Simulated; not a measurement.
Nudged elastic band run: H₆C₂₅O

Input file:

```yaml
crystal:
  lattice:
    - [7.573114, 0.0, 0.0]
    - [2.524371, 4.372339, 0.0]
    - [0.0, 0.0, 15.676426]
  atoms:
    - { symbol: H, position: [0.1111111, 0.1666667, 0.0637901] }
    - { symbol: H, position: [0.4444444, 0.1666667, 0.0637901] }
    - { symbol: H, position: [0.7777778, 0.1666667, 0.0637901] }
    - { symbol: H, position: [0.1111111, 0.6666667, 0.0637901] }
    - { symbol: H, position: [0.4444444, 0.6666667, 0.0637901] }
    - { symbol: H, position: [0.7777778, 0.6666667, 0.0637901] }
    - { symbol: C, position: [0.1111111, 0.1666667, 0.1339591] }
    - { symbol: C, position: [0.4444444, 0.1666667, 0.1339591] }
    - { symbol: C, position: [0.7777778, 0.1666667, 0.1339591] }
    - { symbol: C, position: [0.1111111, 0.6666667, 0.1339591] }
    - { symbol: C, position: [0.4444444, 0.6666667, 0.1339591] }
    - { symbol: C, position: [0.7777778, 0.6666667, 0.1339591] }
    - { symbol: C, position: [-0.1111111, 0.3333333, 0.1668292] }
    - { symbol: C, position: [0.2222222, 0.3333333, 0.1668292] }
    - { symbol: C, position: [0.5555556, 0.3333333, 0.1668292] }
    - { symbol: C, position: [-0.1111111, 0.8333333, 0.1668292] }
    - { symbol: C, position: [0.2222222, 0.8333333, 0.1668292] }
    - { symbol: C, position: [0.5555556, 0.8333333, 0.1668292] }
    - { symbol: C, position: [-0.11401257, 0.33342255, 0.26968444] }
    - { symbol: C, position: [0.22096295, 0.33420896, 0.27785436] }
    - { symbol: C, position: [0.55626204, 0.32919333, 0.27815093] }
    - { symbol: C, position: [-0.10827352, 0.83678274, 0.26009412] }
    - { symbol: C, position: [0.22173424, 0.83400069, 0.27504761] }
    - { symbol: C, position: [0.55583417, 0.82847816, 0.2675061] }
    - { symbol: C, position: [-0.00048064, 0.00093786, 0.28985212] }
    - { symbol: C, position: [0.33371756, -0.00094485, 0.29089627] }
    - { symbol: C, position: [0.68100451, -0.02462454, 0.30102618] }
    - { symbol: C, position: [-0.0157675, 0.52219317, 0.30165359] }
    - { symbol: C, position: [0.33298248, 0.49759526, 0.29138482] }
    - { symbol: C, position: [0.66559642, 0.49696149, 0.29077189] }
    - { symbol: C, position: [0.82480794, 0.73963021, 0.37980264] }
    - { symbol: O, position: [0.82372461, 0.74199568, 0.45481084] }
basis:
  ecutwfc: 500.0
kpoints:
  mp_grid: { grid: [2, 3, 1] }
hamiltonian:
  xc: r2scan
  pseudopotentials: { kind: paw, paw: { folder: soft_1 } }
scf:
  occupations: { method: gaussian, width: 0.05 }
  lower_state_search: "off"
neb:
  images: 5
  f_tol: 0.05
  initial_path: idpp
  max_iterations: 26
  constraints:
    - { sites: [0, 1, 2, 3, 4, 5, 6, 7, 8, 9, 10, 11, 12, 13, 14, 15, 16, 17] }
  final_atoms:
    - { symbol: H, position: [0.11111111, 0.16666667, 0.06379005] }
    - { symbol: H, position: [0.44444442, 0.16666667, 0.06379005] }
    - { symbol: H, position: [0.77777774, 0.16666667, 0.06379005] }
    - { symbol: H, position: [0.11111111, 0.6666667, 0.06379005] }
    - { symbol: H, position: [0.44444443, 0.6666667, 0.06379005] }
    - { symbol: H, position: [0.77777775, 0.6666667, 0.06379005] }
    - { symbol: C, position: [0.11111111, 0.16666667, 0.13395911] }
    - { symbol: C, position: [0.44444442, 0.16666667, 0.13395911] }
    - { symbol: C, position: [0.77777774, 0.16666667, 0.13395911] }
    - { symbol: C, position: [0.11111111, 0.6666667, 0.13395911] }
    - { symbol: C, position: [0.44444443, 0.6666667, 0.13395911] }
    - { symbol: C, position: [0.77777775, 0.6666667, 0.13395911] }
    - { symbol: C, position: [-0.1111111, 0.33333335, 0.16682917] }
    - { symbol: C, position: [0.22222222, 0.33333335, 0.16682917] }
    - { symbol: C, position: [0.55555553, 0.33333335, 0.16682917] }
    - { symbol: C, position: [-0.11111109, 0.83333337, 0.16682917] }
    - { symbol: C, position: [0.22222222, 0.83333337, 0.16682917] }
    - { symbol: C, position: [0.55555554, 0.83333337, 0.16682917] }
    - { symbol: C, position: [-0.10611973, 0.32462458, 0.2635297] }
    - { symbol: C, position: [0.22317845, 0.33456238, 0.27295889] }
    - { symbol: C, position: [0.56195549, 0.32911073, 0.28667257] }
    - { symbol: C, position: [-0.10775909, 0.83734101, 0.2633276] }
    - { symbol: C, position: [0.22440187, 0.82969078, 0.27061719] }
    - { symbol: C, position: [0.55756516, 0.83245923, 0.26283964] }
    - { symbol: C, position: [0.00094807, -0.00175972, 0.28814094] }
    - { symbol: C, position: [0.33670553, -0.00104475, 0.30629439] }
    - { symbol: C, position: [0.67834352, -0.02863062, 0.300124] }
    - { symbol: C, position: [-0.01443324, 0.5128488, 0.29808798] }
    - { symbol: C, position: [0.33827367, 0.4963633, 0.28982758] }
    - { symbol: C, position: [0.67944101, 0.51199289, 0.30046032] }
    - { symbol: C, position: [0.78557748, 0.66405322, 0.3620875] }
    - { symbol: O, position: [0.34255857, 0.99266289, 0.38936725] }
  order_check: true
```

Run as:

```bash
$ dft run input.yaml --threads 4 --pin off --max-ram 10240MiB --backend cpu --events-out ev --progress --plain --runs-dir out
```

Output, in part (warnings, iteration lines):

```
NEB end point (image 0): max|allowed force component| = 2.315e-2 eV/Å (the criterion of neb.relax_end_points is 1.000e-2)
NEB end point (image 6): max|allowed force component| = 1.328e-2 eV/Å (the criterion of neb.relax_end_points is 1.000e-2)
NEB iter   1: max|band force component| = 8.252e0 eV/Å  barrier→ = 6.6064 eV  barrier← = 4.7313 eV  Δτ_max = 0.2000 Å  (116 SCF iters)
NEB iter   2: max|band force component| = 6.837e0 eV/Å  barrier→ = 5.7074 eV  barrier← = 3.8324 eV  Δτ_max = 0.2000 Å  (64 SCF iters)
NEB iter   3: max|band force component| = 1.743e1 eV/Å  barrier→ = 4.4850 eV  barrier← = 2.6100 eV  Δτ_max = 0.1021 Å  (65 SCF iters)
NEB iter   4: max|band force component| = 4.404e0 eV/Å  barrier→ = 3.7011 eV  barrier← = 1.8260 eV  Δτ_max = 0.2000 Å  (61 SCF iters)
NEB iter   5: max|band force component| = 2.950e0 eV/Å  barrier→ = 2.4492 eV  barrier← = 0.5741 eV  Δτ_max = 0.2000 Å  (57 SCF iters)
NEB iter   6: max|band force component| = 2.656e0 eV/Å  barrier→ = 2.3915 eV  barrier← = 0.5164 eV  Δτ_max = 0.0995 Å  (64 SCF iters)
NEB iter   7: max|band force component| = 1.143e0 eV/Å  barrier→ = 2.2097 eV  barrier← = 0.3346 eV  Δτ_max = 0.2000 Å  (64 SCF iters)
NEB iter   8: max|band force component| = 1.157e0 eV/Å  barrier→ = 1.9669 eV  barrier← = 0.0918 eV  Δτ_max = 0.1009 Å  (69 SCF iters)
NEB iter   9: max|band force component| = 6.092e-1 eV/Å  barrier→ = 1.8751 eV  barrier← = 0.0000 eV  Δτ_max = 0.2000 Å  (72 SCF iters)
NEB iter  10: max|band force component| = 7.106e-1 eV/Å  barrier→ = 1.8751 eV  barrier← = 0.0000 eV  Δτ_max = 0.1947 Å  (81 SCF iters)
NEB iter  11: max|band force component| = 1.036e0 eV/Å  barrier→ = 1.8751 eV  barrier← = 0.0000 eV  Δτ_max = 0.1056 Å  (77 SCF iters)
NEB iter  12: max|band force component| = 5.814e0 eV/Å  barrier→ = 1.8751 eV  barrier← = 0.0000 eV  Δτ_max = 0.0503 Å  (72 SCF iters)
NEB iter  13: max|band force component| = 9.772e-1 eV/Å  barrier→ = 1.8751 eV  barrier← = 0.0000 eV  Δτ_max = 0.0992 Å  (72 SCF iters)
NEB iter  14: max|band force component| = 1.598e0 eV/Å  barrier→ = 1.8751 eV  barrier← = 0.0000 eV  Δτ_max = 0.0501 Å  (73 SCF iters)
NEB iter  15: max|band force component| = 7.725e-1 eV/Å  barrier→ = 1.5315 eV  barrier← = -0.3436 eV  CI = image 4  Δτ_max = 0.0976 Å  (72 SCF iters)
NEB iter  16: max|band force component| = 1.899e0 eV/Å  barrier→ = 1.5947 eV  barrier← = -0.2804 eV  CI = image 5  Δτ_max = 0.0488 Å  (70 SCF iters)
NEB iter  17: max|band force component| = 1.711e0 eV/Å  barrier→ = 1.7249 eV  barrier← = -0.1502 eV  CI = image 5  Δτ_max = 0.0987 Å  (68 SCF iters)
NEB iter  18: max|band force component| = 1.429e0 eV/Å  barrier→ = 1.9808 eV  barrier← = 0.1057 eV  CI = image 5  Δτ_max = 0.1939 Å  (73 SCF iters)
NEB iter  19: max|band force component| = 3.378e-1 eV/Å  barrier→ = 2.1672 eV  barrier← = 0.2921 eV  CI = image 5  Δτ_max = 0.0310 Å  (72 SCF iters)
NEB iter  20: max|band force component| = 1.904e-1 eV/Å  barrier→ = 2.1557 eV  barrier← = 0.2806 eV  CI = image 5  Δτ_max = 0.2000 Å  (58 SCF iters)
NEB iter  21: max|band force component| = 9.655e-1 eV/Å  barrier→ = 2.1565 eV  barrier← = 0.2814 eV  CI = image 5  Δτ_max = 0.0992 Å  (72 SCF iters)
```

The run was cut off at its time limit. The band didn't meet its force threshold, so its energies are provisional: the largest band force was still 0.97 eV/Å, and over the last iterations the top moved between 2.16 and 2.17 eV. Limits of this set-up: coarse k mesh, thin slab, slab without dipole correction, no dispersion correction for a molecule that may bind weakly, a typed lattice constant that wasn't relaxed here.

Final band (atoms are numbered from 1 in the order of the input):

```csv
image,path coordinate (Å),energy (eV),C31–O32 (Å),C26–O32 (Å),C30–C31 (Å)
0,0.00,0.00,1.18,4.15,2.53
1,1.00,0.23,1.18,3.74,1.88
2,2.00,0.12,1.18,3.20,1.67
3,2.99,0.72,1.19,2.50,1.67
4,3.99,1.30,1.37,1.45,1.75
5,4.98,2.16,2.32,1.33,1.63
6,5.47,1.88,2.94,1.30,1.67
```

Run time: 91 min on 4 threads of Arm Neoverse V1 (shared host), peak memory 6.3 GiB.
